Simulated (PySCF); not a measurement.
Ligands exchanged one at a time, Sn SiH3-C2H5. Gas-phase values, no solvent. One relaxed conformer stands for each flexible species; it need not be the lowest. Strings in code marks are SMILES.

These are M06-2X/def2-TZVP // PBE0-D3(BJ)/def2-SVP run with PySCF values and carry that method's errors. Excitations are Tamm–Dancoff values on a coarser integration grid. The basis has no diffuse functions, so Rydberg states are missing or too high.

```
species                                                                                                            S1 oscillator strength  HOMO (eV)  S1 excitation (TDA) (eV)  HOMO–LUMO gap (eV)
-----------------------------------------------------------------------------------------------------------------  ----------------------  ---------  ------------------------  ------------------
0 of 4 SiH3 replaced by C2H5 (`[SiH3][Sn]([SiH3])([SiH3])[SiH3]`)                                                                   0.000        [?]                      6.04                8.68
1 of 4 SiH3 replaced by C2H5 (`C[CH2][Sn]([SiH3])([SiH3])[SiH3]` (C–C–Sn–Si torsion 58°))                                           0.038      -8.24                      5.90                 [?]
2 of 4 SiH3 replaced by C2H5 (`C[CH2][Sn]([SiH3])([SiH3])[CH2]C` (C–C–Sn–Si torsion 63°, Si–Sn–C–C torsion -56°))                   0.001        [?]                      5.97                8.46
4 of 4 SiH3 replaced by C2H5 (`C[CH2][Sn]([CH2]C)([CH2]C)[CH2]C`)                                                                     [?]      -8.11                      6.77                9.32
```

Question: What belongs in the gaps?

Answer: 
- 0 of 4 SiH3 replaced by C2H5 (`[SiH3][Sn]([SiH3])([SiH3])[SiH3]`), HOMO (eV): -8.41
- 1 of 4 SiH3 replaced by C2H5 (`C[CH2][Sn]([SiH3])([SiH3])[SiH3]` (C–C–Sn–Si torsion 58°)), HOMO–LUMO gap (eV): 8.43
- 2 of 4 SiH3 replaced by C2H5 (`C[CH2][Sn]([SiH3])([SiH3])[CH2]C` (C–C–Sn–Si torsion 63°, Si–Sn–C–C torsion -56°)), HOMO (eV): -8.07
- 4 of 4 SiH3 replaced by C2H5 (`C[CH2][Sn]([CH2]C)([CH2]C)[CH2]C`), S1 oscillator strength: 0.092
